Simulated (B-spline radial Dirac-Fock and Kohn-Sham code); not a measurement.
# X-ray scattering factor of Mt⁶⁶⁺

System: Mt⁶⁶⁺ in the configuration [Kr] 4d7 (predicted ground configuration).

These are calculated numbers from a radial finite-basis atomic code; the model is relativistic Hartree-Fock (Dirac-Fock) wave functions, averaged over the configuration. f₀ is the Fourier transform of the spherical electron density, S the Waller-Hartree incoherent function, and s = sin θ/λ.

```tsv
s (Å⁻¹)	f₀	S
0	43.000	0.000
0.05	42.976	0.021
0.1	42.905	0.082
0.15	42.787	0.184
0.2	42.622	0.326
0.25	42.411	0.506
0.3	42.157	0.723
0.35	41.859	0.975
0.4	41.519	1.260
0.45	41.140	1.575
0.5	40.723	1.919
0.6	39.783	2.680
0.7	38.719	3.523
0.8	37.551	4.426
0.9	36.299	5.368
1	34.985	6.331
1.1	33.631	7.302
1.2	32.257	8.267
1.4	29.522	10.147
1.6	26.909	11.934
1.8	24.509	13.618
2	22.376	15.205
2.5	18.261	18.793
3	15.535	21.824
3.5	13.572	24.284
4	11.925	26.275
5	9.071	29.399
6	6.984	31.854
```

f₀ starts at the number of electrons, 43, and has fallen to half at s ≈ 2.11 Å⁻¹. The sum of ⟨r²⟩ over the electrons is 1.292 bohr².
